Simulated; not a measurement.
Gas-phase electronic energies from the program, PBE0-D4/def2-TZVP geometries. CBS: MP2 limit from def2 TZ/QZ plus the TZ coupled-cluster correction, frozen cores. This one scheme is used for every species. Functionals use def2-TZVPP. Each species was taken in one conformer, which may not be the lowest.

Consider the ligand exchange at the Si–O bond: `[SiH3]O[SiH2]CCl` + NH₃ → `N[SiH2]CCl` + silanol.

`[SiH3]O[SiH2]CCl`:

```xyz
12

Si   -0.927    0.258   -1.888
O     0.111    0.826   -0.750
Si    1.106    0.395    0.465
C     0.124   -0.433    1.835
Cl   -0.707   -1.864    1.157
H    -0.473   -1.063   -2.392
H    -2.290    0.134   -1.315
H    -0.947    1.236   -3.003
H     1.741    1.624    1.006
H     2.139   -0.556   -0.014
H     0.765   -0.777    2.648
H    -0.642    0.223    2.251
```

NH₃:

Z-matrix (Å, degrees):
```
N
H 1 1.013
H 1 1.013 2 107.1
H 1 1.013 2 107.1 3 -114.5
```

`N[SiH2]CCl`:

Cartesian coordinates in Å:
```
N 1.142 1.240 -0.253
Si 0.663 -0.369 0.077
C -1.198 -0.678 0.014
Cl -2.001 0.416 1.182
H 0.867 1.984 0.367
H 1.216 1.564 -1.203
H 1.104 -0.742 1.443
H 1.290 -1.245 -0.951
H -1.625 -0.470 -0.968
H -1.457 -1.701 0.294
```

`O[SiH3]`:

Z-matrix (Å, degrees):
```
Si
O 1 1.648
H 1 1.489 2 111.7
H 1 1.489 2 111.7 3 120.9
H 1 1.481 2 105.9 3 -119.6
H 2 0.957 1 117.9 3 -60.5
```

Is it downhill or uphill in electronic energy at CCSD(T)/CBS, and by how much? (Estimate.)

The program gave: Uphill: ΔE = +64.7 kJ/mol.

What do these levels give: PBE-D4, PBE0-D4, r2SCANh-D4, BHLYP-D4, ωB97X-V, revPBE, CCSD/def2-SVP, HF/def2-TZVPP, SCS-MP2/def2-TZVPP, CCSD/def2-TZVPP, SCS-MP2/def2-QZVPP, CCSD/CBS(def2)? (Estimate.)

The calculation gave: PBE-D4 56.8, PBE0-D4 59.6, r2SCANh-D4 62.8, BHLYP-D4 71.2, ωB97X-V 62.6, revPBE 50.5, CCSD/def2-SVP 66.3, HF/def2-TZVPP 68.2, SCS-MP2/def2-TZVPP 65.2, CCSD/def2-TZVPP 65.0, SCS-MP2/def2-QZVPP 65.6, CCSD/CBS(def2) 65.2 kJ/mol.

Largest T1 diagnostic among the species: 0.011.

Leaving LDA and LC-ωPBE aside and taking each functional with its dispersion term where it has one, the values spread over 14.4 kJ/mol, from PBE-D4 to BHLYP-D4. The D4 term adds +7.7 kJ/mol with B3LYP and +4.6 kJ/mol with PBE0; it sums over pairs of atoms, weighted by their polarisabilities, and B3LYP, whose exchange is more repulsive, gets the larger term. From BLYP to BHLYP (50 % exact exchange), in def2-TZVPP and without D4, ΔE moves by +7.2 kJ/mol.

B3LYP here is the variant with VWN-RPA as its local correlation; programs differ in this.

Wall times of runs on species here (4 to 12 atoms): CCSD(T)/def2-SVP single point (4 runs), 0.4 to 6.5 s each on 2 to 4 threads; BHLYP-D4/def2-TZVPP single point (4 runs), 0.97 to 4.6 s each on 2 to 4 threads; LC-wPBE/def2-TZVPP single point (3 runs), 0.75 to 3.5 s each on 2 to 4 threads; CCSD(T)/def2-QZVPP single point, 10 s on 2 threads; MP2/def2-QZVPP single point (3 runs), 4.3 to 32 s each on 2 to 4 threads; PBE0-D4/def2-TZVP vibrational analysis (4 runs), 7.5 s to 3.6 min each on 2 to 4 threads. They ran on various AMD EPYC, Arm Neoverse and Intel Xeon processors (where recorded). Some hosts were shared, so the times are rough. The program was a development build.
